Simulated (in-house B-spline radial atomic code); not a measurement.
A calculation on the einsteinium ion Es⁴⁺: its settings, and results tabulated from the run. Level of theory: Dirac-Kohn-Sham HSE06, spherical fractional occupations, Fermi nucleus of rms radius 5.85048 fm; calculated with an all-electron radial atomic-structure program (B-spline basis).

Command:
```bash
python run_scf.py task.json out
```
Settings (nuclear radius in fm, mass in u):
```
Z                99
configuration    [Rn] 5f9
hamiltonian      dirac
method           hse06
spin_polarised   False
nucleus          fermi
rms_radius       5.85048
atomic_mass      252.08298
speed_of_light   137.035999084
```

Output (hartree, bohr):
```
 radial grid: 73 intervals, B-splines of order 8, outer radius 40.8511 bohr

 iter        energy (Eh)    residual
    1      -33935.297895    2.23e+00
    2      -33950.647749    7.69e-01
    3      -33962.316037    1.88e-01
    4      -33962.967530    5.47e-02
    5      -33963.031115    2.84e-02
    6      -33963.041682    4.44e-03
    7      -33963.041821    2.28e-03
    8      -33963.042013    2.60e-04
    9      -33963.042016    7.27e-06
   10      -33963.042016    5.33e-07

 total energy                    -33963.04202
 kinetic                           43396.9324
 electron-nucleus                 -89185.9097
 Hartree                           12370.8250
 exact exchange                     -131.1686
 exchange-correlation               -413.7211

 first-order corrections (not in the total)
   Gaunt                            55.1629
   retardation                      -5.7617
   frequency dependence             -1.4256
   self-energy                      47.0624
   Uehling                         -13.2360
   Wichmann-Kroll                    0.7610
   recoil                            0.0403

 orbital      occ     eigenvalue          <r>       <r^2>       <1/r>       <r^4>     <1/r^3>       r_max    small
 1s1/2      2.000     -5102.8723    0.0122031 0.000211542      140.55 1.31475e-07           -    0.007066  1.51e-01
 2s1/2      2.000      -983.9226    0.0503118    0.003075     36.1808  1.7129e-05           -     0.04325  3.62e-02
 2p1/2      2.000      -952.0780     0.040264  0.00207867     36.2137 9.53985e-06           -     0.03015  3.65e-02
 2p3/2      4.000      -748.1223    0.0514884   0.0032345     24.8199 2.06213e-05     46256.7     0.04002  2.98e-02
 3s1/2      2.000      -256.2379     0.131462   0.0199543     13.0438  0.00060764           -      0.1226  1.26e-02
 3p1/2      2.000      -241.4479     0.122896   0.0177676     12.9656 0.000507247           -      0.1129  1.26e-02
 3p3/2      4.000      -193.4474     0.142951   0.0237913     9.94331 0.000887264     11867.2      0.1323  1.06e-02
 3d3/2      4.000      -170.2327     0.122767   0.0176941      9.8413 0.000551396     2124.29      0.1012  1.05e-02
 3d5/2      6.000      -160.9553     0.128555   0.0192743     9.28153 0.000643443     1561.15      0.1062  1.00e-02
 4s1/2      2.000       -69.7318     0.283823   0.0911065     5.59407   0.0118738           -      0.2719  4.69e-03
 4p1/2      2.000       -62.8505     0.280872    0.089963     5.48815   0.0118455           -      0.2672  4.59e-03
 4p3/2      4.000       -49.8414     0.318924    0.115565     4.46169   0.0193907     3266.75      0.3037  3.85e-03
 4d3/2      4.000       -38.9660     0.312969    0.112827     4.28591   0.0194916     558.043      0.2905  3.63e-03
 4d5/2      6.000       -36.6396      0.32397    0.120664     4.08892   0.0222122     398.151      0.3007  3.46e-03
 5s1/2      2.000       -17.4535      0.57938    0.375358      2.5264    0.196638           -      0.5549  1.60e-03
 5p1/2      2.000       -14.6057     0.597199    0.400582     2.41634    0.227776           -      0.5666  1.50e-03
 5p3/2      4.000       -11.2720     0.676391    0.513436     2.02868    0.374766      827.07      0.6391  1.23e-03
 4f5/2      6.000       -22.3134     0.307335    0.109829     3.84477   0.0209508     102.545      0.2516  3.11e-03
 4f7/2      8.000       -21.6734     0.312606    0.113473     3.77088   0.0222872     94.9887       0.256  3.04e-03
 5d3/2      4.000        -7.0649     0.740153    0.621714     1.81193    0.578259     121.118      0.6775  1.02e-03
 5d5/2      6.000        -6.5634     0.767095    0.667711     1.73428    0.668147     84.8509      0.7004  9.56e-04
 6s1/2      2.000        -3.8624      1.25275     1.75015     1.07713     4.34863           -       1.156  4.09e-04
 6p1/2      2.000        -2.9576       1.3705     2.10276    0.972866     6.40868           -       1.243  3.41e-04
 6p3/2      4.000        -2.3628      1.58779     2.81803    0.813322     11.4919     138.691       1.433  2.53e-04
 5f5/2      3.857        -1.8946      1.04075     1.28988     1.26195        3.12     12.4007      0.8279  5.40e-04
 5f7/2      5.143        -1.8207      1.06692     1.35748      1.2299     3.47684     11.2033       0.844  5.17e-04
```

Time taken, with all properties: 8.8 s on 1 thread of Arm Neoverse V1 (shared host).

For the Dirac Hamiltonian the kinetic term is c α·p + (β - 1)c².

Caution: exact exchange at fractional occupations of open shells leaves self-interaction of up to several eV.
